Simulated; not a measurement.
`OC(F)O[SiH2]F` and `NC(F)O[SiH2]F` differ in one atom or group.

PBE0-D4/def2-TZVP geometries, multiplicity 1. Each molecule was computed in one conformer, which needn't be the lowest.

```csv
property,`OC(F)O[SiH2]F`
LUMO energy (PBE/def2-TZVPP) / eV,-0.54
HOMO–LUMO gap (B3LYP/def2-TZVPP) / eV,9.36
LUMO energy (PBE0/def2-TZVPP) / eV,0.34
HOMO energy (ωB97M-V/def2-TZVPP) / eV,-11.83
size of the dipole moment (PBE/def2-TZVPP) / D,1.56
HOMO energy (PBE/def2-TZVPP) / eV,-7.81
```

Give the same properties after the change, and the shifts. (Estimate.)

The calculation gave: 
```json
{"property": "LUMO energy (PBE/def2-TZVPP) / eV", "`NC(F)O[SiH2]F`": "-0.35", "shift": "0.19"}
{"property": "HOMO–LUMO gap (B3LYP/def2-TZVPP) / eV", "`NC(F)O[SiH2]F`": "8.25", "shift": "-1.11"}
{"property": "LUMO energy (PBE0/def2-TZVPP) / eV", "`NC(F)O[SiH2]F`": "0.53", "shift": "0.19"}
{"property": "HOMO energy (ωB97M-V/def2-TZVPP) / eV", "`NC(F)O[SiH2]F`": "-10.70", "shift": "1.13"}
{"property": "size of the dipole moment (PBE/def2-TZVPP) / D", "`NC(F)O[SiH2]F`": "1.64", "shift": "0.08"}
{"property": "HOMO energy (PBE/def2-TZVPP) / eV", "`NC(F)O[SiH2]F`": "-6.64", "shift": "1.17"}
```

With PBE0 the HOMO rises by 1.26 eV and the LUMO rises by 0.19 eV, so the gap narrows by about 1.07 eV. PBE moves the HOMO by 1.17 eV and ωB97M-V by 1.13 eV. Dipoles are sizes alone; their direction can turn.

B3LYP here is the variant with VWN-RPA as its local correlation; programs differ in this.

Positive LUMOs are unbound, so they and the gaps depend on the basis.

Wall-clock times of runs on species here (10 to 11 atoms): PBE0-D4/def2-TZVPP single point (2 runs), 2.2 to 3.4 s each; wB97M-V/def2-TZVPP single point (2 runs), 8 to 13 s each; PBE0-D4/def2-TZVP relaxation (2 runs), 35 to 55 s each. They ran on 4 threads of Arm Neoverse V1 or Intel Xeon Platinum 8488C. The hosts were shared with other jobs. The program was a development build.
